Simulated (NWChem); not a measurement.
System: C2H4BNO2; SMILES NB1OC=CO1

Input file for NWChem:

```
start job
memory heap 200 mb stack 900 mb global 1100 mb
geometry units angstroms noautoz
  N      0.000000     0.000000    -2.080729
  B      0.000000     0.000000    -0.681702
  O      0.000000    -1.139573     0.114802
  C      0.000000    -0.669890     1.401109
  C      0.000000     0.669890     1.401109
  O      0.000000     1.139573     0.114802
  H      0.000000     0.852266    -2.620115
  H      0.000000    -0.852266    -2.620115
  H      0.000000    -1.390292     2.215865
  H      0.000000     1.390292     2.215865
end
basis spherical
  * library def2-tzvp
end
dft
  xc slater vwn_5
  iterations 150
  semidirect filesize 400000000
  mulliken
end
task dft energy
```

Output (shortened):

```
             Northwest Computational Chemistry Package (NWChem) 7.3.0
             --------------------------------------------------------

 C2V symmetry detected

                             Geometry "geometry" -> ""
                             -------------------------

 Output coordinates in angstroms (scale by  1.889725989 to convert to a.u.)

  No.       Tag          Charge          X              Y              Z
 ---- ---------------- ---------- -------------- -------------- --------------
    1 N                    7.0000     0.00000000     0.00000000    -2.07772961
    2 B                    5.0000     0.00000000     0.00000000    -0.67870261
    3 O                    8.0000     0.00000000    -1.13957300     0.11780139
    4 C                    6.0000     0.00000000    -0.66989000     1.40410839
    5 C                    6.0000     0.00000000     0.66989000     1.40410839
    6 O                    8.0000     0.00000000     1.13957300     0.11780139
    7 H                    1.0000     0.00000000     0.85226600    -2.61711561
    8 H                    1.0000     0.00000000    -0.85226600    -2.61711561
    9 H                    1.0000     0.00000000    -1.39029200     2.21886439
   10 H                    1.0000     0.00000000     1.39029200     2.21886439

 Effective nuclear repulsion energy (a.u.)     221.7199587171

      Symmetry information
      --------------------

 Group name             C2v
 Group number             16
 Group order               4
 No. of unique centers     6

                                 NWChem DFT Module
                                 -----------------

 Summary of "ao basis" -> "ao basis" (spherical)
 ------------------------------------------------------------------------------
       Tag                 Description            Shells   Functions and Types
 ---------------- ------------------------------  ------  ---------------------
 N                         def2-tzvp                11       31   5s3p2d1f
 B                         def2-tzvp                11       31   5s3p2d1f
 O                         def2-tzvp                11       31   5s3p2d1f
 C                         def2-tzvp                11       31   5s3p2d1f
 H                         def2-tzvp                 4        6   3s1p

      Symmetry analysis of basis
      --------------------------

        a1         80
        a2         28
        b1         36
        b2         66

            General Information
            -------------------
          SCF calculation type: DFT
          Wavefunction type:  closed shell.
          No. of atoms     :    10
          No. of electrons :    44
           Alpha electrons :    22
            Beta electrons :    22
          Charge           :     0
          Spin multiplicity:     1
          Use of symmetry is: on ; symmetry adaption is: on
          Maximum number of iterations: 150
          AO basis - number of functions:   210
                     number of shells:    82
          Convergence on energy requested:  1.00D-06
          Convergence on density requested:  1.00D-05
          Convergence on gradient requested:  5.00D-04

              XC Information
              --------------
                        Slater Exchange Functional  1.000 local
                      VWN V Correlation Functional  1.000 local

             Grid Information
             ----------------
          Grid used for XC integration:  medium
          Radial quadrature: Mura-Knowles
          Angular quadrature: Lebedev.
          Tag              B.-S. Rad. Rad. Pts. Rad. Cut. Ang. Pts.
          ---              ---------- --------- --------- ---------
          N                   0.65       49          12.0       434
          B                   0.85       49          10.0       434
          O                   0.60       49          10.0       434
          C                   0.70       49          12.0       434
          H                   0.35       45          13.0       434
          Grid pruning is: on
          Number of quadrature shells:   286
          Spatial weights used:  Erf1

      Superposition of Atomic Density Guess
      -------------------------------------

 Sum of atomic energies:        -305.75677236

      Non-variational initial energy
      ------------------------------

 Total energy =    -309.182206
 1-e energy   =    -855.036582
 2-e energy   =     324.134417
 HOMO         =      -0.239912
 LUMO         =       0.044254

      Symmetry analysis of molecular orbitals - initial
      -------------------------------------------------

  Numbering of irreducible representations:

     1 a1          2 a2          3 b1          4 b2

  Orbital symmetries:

     1 a1          2 b2          3 a1          4 a1          5 b2
     6 a1          7 a1          8 b2          9 a1         10 a1
    11 b2         12 a1         13 a1         14 b2         15 b1
    16 a1         17 b2         18 a2         19 b2         20 a1
    21 b1         22 b1         23 a1         24 a2         25 b1
    26 a1         27 b2         28 a1         29 b2         30 a1
    31 b2         32 b1

------------------------------------------------------------
EAF file 0: "./job.aoints.0" size=314048512 bytes
------------------------------------------------------------
               write      read    awrite     aread      wait
               -----      ----    ------     -----      ----
     calls:      599         0         0         0         0
   data(b): 3.14e+08  0.00e+00  0.00e+00  0.00e+00
   time(s): 0.00e+00  0.00e+00  0.00e+00  0.00e+00  0.00e+00
rate(mb/s): 0.00e+00  0.00e+00
------------------------------------------------------------

     ---------------------------------------------
      Total Density - Mulliken Population Analysis
     ---------------------------------------------

    Atom       Charge   Shell Charges
 -----------   ------   -------------------------------------------------------
    1 N    7     7.80   0.82  1.16  0.57  0.76  0.16  1.65  1.88  0.79  0.00  0.01  0.00
    2 B    5     4.20   0.92  1.06  0.52  0.24  0.03  0.76  0.39  0.05  0.10  0.10  0.04
    3 O    8     8.55   0.79  1.18  0.59  0.94  0.26  1.96  2.13  0.66  0.00  0.03  0.00
    4 C    6     5.96   0.86  1.12  0.55  0.60  0.09  1.12  1.16  0.34  0.03  0.08  0.01
    5 C    6     5.96   0.86  1.12  0.55  0.60  0.09  1.12  1.16  0.34  0.03  0.08  0.01
    6 O    8     8.55   0.79  1.18  0.59  0.94  0.26  1.96  2.13  0.66  0.00  0.03  0.00
    7 H    1     0.67   0.22  0.34  0.08  0.04
    8 H    1     0.67   0.22  0.34  0.08  0.04
    9 H    1     0.83   0.23  0.45  0.13  0.02
   10 H    1     0.83   0.23  0.45  0.13  0.02

   convergence    iter        energy       DeltaE   RMS-Dens  Diis-err
 ---------------- ----- ----------------- --------- --------- ---------
 d= 0,ls=0.0,diis     1   -306.2848827866 -5.28D+02  7.33D-03  2.79D+00
 d= 0,ls=0.0,diis     2   -306.1711468915  1.14D-01  5.47D-03  2.77D+00
 d= 0,ls=0.0,diis     3   -306.3266852401 -1.56D-01  1.95D-03  1.17D+00
 d= 0,ls=0.0,diis     4   -306.4215932652 -9.49D-02  4.81D-04  3.35D-02
 d= 0,ls=0.0,diis     5   -306.4240895961 -2.50D-03  1.98D-04  8.23D-03
  Resetting Diis
 d= 0,ls=0.0,diis     6   -306.4249192634 -8.30D-04  5.39D-05  2.29D-04
 d= 0,ls=0.0,diis     7   -306.4249418305 -2.26D-05  4.18D-05  2.48D-05
 d= 0,ls=0.0,diis     8   -306.4249363014  5.53D-06  2.48D-05  7.75D-05
 d= 0,ls=0.0,diis     9   -306.4249447742 -8.47D-06  3.78D-06  3.02D-06
 d= 0,ls=0.0,diis    10   -306.4249450346 -2.60D-07  8.09D-07  8.24D-08

         Total DFT energy =     -306.424945034577
      One electron energy =     -859.795929334342
           Coulomb energy =      369.646001873441
    Exchange-Corr. energy =      -37.994976290771
 Nuclear repulsion energy =      221.719958717095

 Numeric. integr. density =       44.000004336084

                  Occupations of the irreducible representations
                  ----------------------------------------------

                     irrep           alpha         beta
                     --------     --------     --------
                     a1               11.0         11.0
                     a2                1.0          1.0
                     b1                3.0          3.0
                     b2                7.0          7.0

                       DFT Final Molecular Orbital Analysis
                       ------------------------------------

 Vector   20  Occ=2.000000D+00  E=-3.140212D-01  Symmetry=b2
              MO Center=  6.3D-16, -5.6D-14,  1.2D-01, r^2= 2.3D+00
   Bfn.  Coefficient  Atom+Function         Bfn.  Coefficient  Atom+Function
  ----- ------------  ---------------      ----- ------------  ---------------
    69      0.336004   3 O  py              162      0.336004   6 O  py
    72      0.253823   3 O  py              165      0.253823   6 O  py
    98      0.200347   4 C  s               129     -0.200347   5 C  s
    67     -0.188827   3 O  s               160      0.188827   6 O  s
    38     -0.156362   2 B  py               75      0.135765   3 O  py

 Vector   21  Occ=2.000000D+00  E=-2.659562D-01  Symmetry=b1
              MO Center= -3.7D-15,  1.4D-15, -1.3D+00, r^2= 2.8D+00
   Bfn.  Coefficient  Atom+Function         Bfn.  Coefficient  Atom+Function
  ----- ------------  ---------------      ----- ------------  ---------------
     6      0.357672   1 N  px                9      0.300483   1 N  px
    12      0.268557   1 N  px               37      0.171179   2 B  px
    99     -0.136518   4 C  px              130     -0.136518   5 C  px
   102     -0.115771   4 C  px              133     -0.115771   5 C  px
    40      0.100872   2 B  px              105     -0.071369   4 C  px

 Vector   22  Occ=2.000000D+00  E=-1.913346D-01  Symmetry=b1
              MO Center=  2.0D-15,  1.4D-14,  4.5D-01, r^2= 3.3D+00
   Bfn.  Coefficient  Atom+Function         Bfn.  Coefficient  Atom+Function
  ----- ------------  ---------------      ----- ------------  ---------------
    99      0.239466   4 C  px              130      0.239466   5 C  px
   102      0.210057   4 C  px              133      0.210057   5 C  px
     6      0.198081   1 N  px               12      0.197740   1 N  px
    68     -0.196509   3 O  px              161     -0.196509   6 O  px
     9      0.164058   1 N  px               71     -0.158833   3 O  px

 Vector   23  Occ=0.000000D+00  E=-1.094521D-02  Symmetry=a2
              MO Center= -1.5D-15, -2.0D-14,  1.3D+00, r^2= 2.4D+00
   Bfn.  Coefficient  Atom+Function         Bfn.  Coefficient  Atom+Function
  ----- ------------  ---------------      ----- ------------  ---------------
   105      0.602418   4 C  px              136     -0.602418   5 C  px
    99      0.324446   4 C  px              130     -0.324446   5 C  px
   102      0.298238   4 C  px              133     -0.298238   5 C  px
    74     -0.200586   3 O  px              167      0.200586   6 O  px
    68     -0.151603   3 O  px              161      0.151603   6 O  px

 Vector   24  Occ=0.000000D+00  E= 1.999084D-04  Symmetry=a1
              MO Center= -4.4D-16,  5.9D-16, -1.7D+00, r^2= 6.2D+00
   Bfn.  Coefficient  Atom+Function         Bfn.  Coefficient  Atom+Function
  ----- ------------  ---------------      ----- ------------  ---------------
     5      1.790329   1 N  s                36     -1.170074   2 B  s
   189     -0.662618   7 H  s               195     -0.662618   8 H  s
    42      0.432080   2 B  pz               45      0.241772   2 B  pz
    98     -0.232598   4 C  s               129     -0.232598   5 C  s
     4      0.211538   1 N  s                 3      0.187274   1 N  s

 Vector   25  Occ=0.000000D+00  E= 4.122483D-02  Symmetry=b1
              MO Center=  9.4D-16, -4.7D-15, -6.6D-01, r^2= 2.8D+00
   Bfn.  Coefficient  Atom+Function         Bfn.  Coefficient  Atom+Function
  ----- ------------  ---------------      ----- ------------  ---------------
    43      0.583891   2 B  px               40      0.546389   2 B  px
    12     -0.397991   1 N  px               37      0.390150   2 B  px
    74     -0.264970   3 O  px              167     -0.264970   6 O  px
     6     -0.202632   1 N  px               68     -0.199307   3 O  px
   161     -0.199307   6 O  px                9     -0.168658   1 N  px

------------------------------------------------------------
EAF file 0: "./job.aoints.0" size=395313152 bytes
------------------------------------------------------------
               write      read    awrite     aread      wait
               -----      ----    ------     -----      ----
     calls:      754         9         0      6777      6777
   data(b): 3.95e+08  4.72e+06  0.00e+00  3.55e+09
   time(s): 0.00e+00  0.00e+00  0.00e+00  0.00e+00  0.00e+00
rate(mb/s): 0.00e+00  0.00e+00
------------------------------------------------------------

     ---------------------------------------------
      Total Density - Mulliken Population Analysis
     ---------------------------------------------

    Atom       Charge   Shell Charges
 -----------   ------   -------------------------------------------------------
    1 N    7     7.45   0.80  1.16  0.54  0.70  0.18  1.64  1.55  0.85  0.00  0.00  0.00
    2 B    5     4.78   0.90  1.06  0.53  0.22  0.02  1.12  0.52  0.09  0.12  0.15  0.05
    3 O    8     8.22   0.78  1.19  0.59  0.88  0.36  1.93  1.81  0.65  0.00  0.03  0.00
    4 C    6     6.08   0.84  1.13  0.53  0.61  0.09  1.34  1.09  0.33  0.03  0.09  0.01
    5 C    6     6.08   0.84  1.13  0.53  0.61  0.09  1.34  1.09  0.33  0.03  0.09  0.01
    6 O    8     8.22   0.78  1.19  0.59  0.88  0.36  1.93  1.81  0.65  0.00  0.03  0.00
    7 H    1     0.75   0.26  0.40  0.05  0.04
    8 H    1     0.75   0.26  0.40  0.05  0.04
    9 H    1     0.84   0.26  0.47  0.10  0.02
   10 H    1     0.84   0.26  0.47  0.10  0.02

     -------------------------------------------
      Total Density - Lowdin Population Analysis
     -------------------------------------------

    Atom       Charge   Shell Charges
 -----------   ------   -------------------------------------------------------
    1 N    7     6.96   0.88  1.07  0.41  0.41  0.21  1.43  1.58  0.88  0.00  0.08  0.01
    2 B    5     6.02   0.94  1.00  0.31  0.21  0.10  0.95  0.81  0.30  0.22  0.84  0.34
    3 O    8     7.58   0.86  1.09  0.49  0.49  0.26  1.74  1.75  0.80  0.00  0.09  0.01
    4 C    6     6.27   0.90  1.04  0.36  0.32  0.17  1.14  1.23  0.53  0.04  0.46  0.08
    5 C    6     6.27   0.90  1.04  0.36  0.32  0.17  1.14  1.23  0.53  0.04  0.46  0.08
    6 O    8     7.58   0.86  1.09  0.49  0.49  0.26  1.74  1.75  0.80  0.00  0.09  0.01
    7 H    1     0.81   0.24  0.34  0.12  0.11
    8 H    1     0.81   0.24  0.34  0.12  0.11
    9 H    1     0.86   0.24  0.39  0.17  0.06
   10 H    1     0.86   0.24  0.39  0.17  0.06

     Multipole analysis of the density
     ---------------------------------

     L   x y z        total         alpha         beta         nuclear
     -   - - -        -----         -----         ----         -------
     0   0 0 0     -0.000000    -22.000000    -22.000000     44.000000

     1   1 0 0     -0.000000     -0.000000     -0.000000      0.000000
     1   0 1 0      0.000000      0.000000      0.000000      0.000000
     1   0 0 1     -0.263073     -0.131536     -0.131536     -0.000000

     2   2 0 0    -27.447980    -13.723990    -13.723990      0.000000
     2   1 1 0     -0.000000     -0.000000     -0.000000      0.000000
     2   1 0 1      0.000000      0.000000      0.000000      0.000000
     2   0 2 0    -25.650649    -69.036726    -69.036726    112.422803
     2   0 1 1     -0.000000     -0.000000     -0.000000     -0.000000
     2   0 0 2    -17.805867   -151.651755   -151.651755    285.497643
```

Level: LDA (Slater exchange, VWN5)/def2-TZVP. Geometry: optimised at PBE0/def2-SVP.
